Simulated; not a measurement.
Input for the program:
Input:
```yaml
crystal:
  periodic: [false, false, false]
  atoms:
    - {symbol: Si, position_ang: [-0.00000000, -0.00000000, -1.11967259]}
    - {symbol: S, position_ang: [0.00000000, 0.00000000, 0.97971351]}
basis:
  gaussian:
    orbitals: def2-SVP
magnetization: {spin_polarized: true, initial_magnetization: 2}
correlation: {method: mp2}
scf: {lower_state_search: off}
```

Question: What does this run give for the MP2 correlation energy, SCF-reference <S^2>, number of basis functions, total energy?

Answer: These values are for triplet SiS, an excited state (the ground state is a singlet). The run didn't check for a lower triplet solution. 
| Item | Value |
|---|---|
| MP2 correlation energy | -0.1784 Eh |
| SCF-reference <S^2> | 2.032 |
| number of basis functions | 36 |
| total energy | -686.3277 Eh |
